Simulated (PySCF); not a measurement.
**How methods differ on the ionisation energy of Pa⁷⁷⁺**

Pa⁷⁷⁺ [Ne] 3s2 3p2 (3P) → Pa⁷⁸⁺ [Ne] 3s2 3p1 (2P), as a difference of total energies. Computed with PySCF 2.14 in an uncontracted even-tempered set (16 s from 27 bohr⁻², ratio 2.5; 13 p from 35 bohr⁻², ratio 2.5; 4 d from 130 bohr⁻², ratio 2.7; 4 f from 200 bohr⁻², ratio 2.7), with the spin-free X2C one-electron Hamiltonian (Gaussian nucleus). Correlated levels: outer shells: 1s2 frozen; virtual orbitals above 40 to 60 times the deepest correlated orbital energy dropped. The calculations carry no spin-orbit coupling.

| method | ionisation energy (eV) |
| --- | --- |
| UHF | 10425.8 |
| MP2 (outer shells) | 10426.6 |
| SCS-MP2 (outer shells) | 10426.4 |
| CCSD (outer shells) | 10426.6 |
| CCSD(T) (outer shells) | 10426.6 |

Spin-orbit coupling is strong in these open shells (close to jj coupling). The scalar numbers leave it out and a first-order estimate fails, so it can dominate the gap to the real levels.

Breit and QED terms and the two-electron picture change are absent.

For comparison: 11100 ± 120 eV (theoretical estimate listed by NIST; NIST Atomic Spectra Database, ionization energies).
